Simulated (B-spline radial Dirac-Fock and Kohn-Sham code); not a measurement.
# Cf⁷⁺: L3-M23M23 lines in intermediate coupling

System: the Cf⁷⁺ ion in the configuration [Rn] 5f5.

Input of the calculation (task.json; shells as n, l, electrons):

```json
{"items": [{
  "Z": 98,
  "q": 7,
  "cfg": [[1, 0, 2], [2, 0, 2], [2, 1, 6], [3, 0, 2], [3, 1, 6], [3, 2, 10], [4, 0, 2], [4, 1, 6], [4, 2, 10], [4, 3, 14], [5, 0, 2], [5, 1, 6], [5, 2, 10], [5, 3, 5], [6, 0, 2], [6, 1, 6]],
  "A": 251,
  "rrms": 5.8435,
  "do": ["binding", "quiet", "double"]
}]}
```

Command: `python xray_run.py task.json out`

Method: Dirac-Fock energy differences between relaxed states, corrected for Breit and QED terms. Computed with a B-spline atomic structure program. The two-hole levels come from diagonalising the Coulomb interaction among the jj configurations; intensities are independent-particle Coulomb rates. Kinetic energies are from the vacuum level. The model has no electron correlation. Open outer shells are spectators and are not coupled to the holes.

| kinetic energy (eV) | J | leading jj holes (weight) | leading LS term (weight) | intensity (%) |
| --- | --- | --- | --- | --- |
| 6947.3 | 0 | M2M2 (1.00) | ³P0 (0.66) | 0.0 |
| 8191.3 | 2 | M2M3 (1.00) | ¹D2 (0.67) | 33.7 |
| 8204.4 | 1 | M2M3 (1.00) | ³P1 (1.00) | 14.7 |
| 9407.1 | 0 | M3M3 (1.00) | ¹S0 (0.66) | 12.2 |
| 9433.7 | 2 | M3M3 (1.00) | ³P2 (0.67) | 39.4 |

The strongest line, by its leading LS label ³P2, lies at 9433.7 eV. The mean weight of the leading component is 1.00 in jj and 0.73 in LS coupling, so jj labels describe these levels better.

Run: 90 s of CPU time on 1 thread of AMD EPYC 7R43 64-Core Processor (shared host), peak memory 0.63 GiB.
